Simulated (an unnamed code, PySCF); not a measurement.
C4H6, triplet, at a GFN2-xTB geometry (a higher spin typed on purpose: for a closed-shell molecule this is an excited state), with bond 10-4 at 1.4 times its length. Base run: CASSCF(6,6)/STO-3G in PySCF.

The PySCF input:
```python
from pyscf import gto, scf, mcscf
import numpy

mol = gto.M(
    atom='''
C     1.752156    0.251476   -0.687494
C     0.650724   -0.063023    0.174551
C    -0.687601    0.059309   -0.164420
C    -1.725363   -0.245536    0.671225
H     2.197628    1.231536   -0.690199
H     2.198931   -0.497077   -1.319184
H     0.876362   -0.427372    1.176344
H    -0.915441    0.421177   -1.159399
H    -2.747596   -0.133189    0.360350
H    -1.478984   -0.753588    2.067994
''',
    basis='sto-3g',
    charge=0,
    spin=2,
    verbose=4,
)

mf = scf.ROHF(mol)
mf.kernel()
mc = mcscf.CASSCF(mf, 6, 6)
mc.fix_spin_(ss=2.0)
mc.kernel()
occ = numpy.linalg.eigvalsh(mc.fcisolver.make_rdm1(mc.ci, mc.ncas, mc.nelecas))[::-1]
ss = mc.fcisolver.spin_square(mc.ci, mc.ncas, mc.nelecas)[0]
print('natural occupations', occ.round(4), ' <S^2>', round(ss, 4))
```

Programs used: unnamed code, PySCF; a row that names a program was run with it.

Variants of this job, named by their change:

```
change                                                ΔE vs base (kcal/mol)            natural occupations  <S^2> of the state
----------------------------------------------------  ---------------------  -----------------------------  ------------------
base                                                                  0.000  1.92 1.87 1.00 1.00 0.13 0.08                2.00
active space = 2 electrons, 4 orbitals                                 62.8            1.00 1.00 0.00 0.00                2.00
active space = 10 electrons, 9 orbitals                                 [?]                            [?]                2.00
state_average = 2 states                                              0.114                              -                   -
active space = 6 electrons, 5 orbitals                                26.36       2.00 1.87 1.00 1.00 0.13                2.00
code = unnamed                                                         0.010                              -                   -
conv_tol = 1e-5                                                       0.000  1.92 1.87 1.00 1.00 0.13 0.08                2.00
fix_spin_ = off                                                       0.000  1.92 1.87 1.00 1.00 0.13 0.08                2.00
code = unnamed; correction = SC-NEVPT2, all electrons                    [?]                              -                   -
orbitals = fixed (CASCI)                                                [?]                            [?]                2.00
solver = newton                                                       0.000  1.92 1.87 1.00 1.00 0.13 0.08                2.00
```

Problem. What belongs in the gaps?

Solution. 
- active space = 10 electrons, 9 orbitals, ΔE vs base (kcal/mol): -16.34
- active space = 10 electrons, 9 orbitals, natural occupations: 2.00 1.98 1.92 1.88 1.00 1.00 0.12 0.09 0.02
- code = unnamed; correction = SC-NEVPT2, all electrons, ΔE vs base (kcal/mol): -94.3
- orbitals = fixed (CASCI), ΔE vs base (kcal/mol): 14.68
- orbitals = fixed (CASCI), natural occupations: 1.95 1.88 1.00 1.00 0.12 0.05

Active orbitals are taken around the Fermi level unless the row says otherwise; CASSCF can end in different local minima, and two programs can end on different orbitals. State-averaged rows give the lowest state.

Open shells are given as the SCF converged; they aren't shown to be the lowest states, and a large step between rows can be another state.
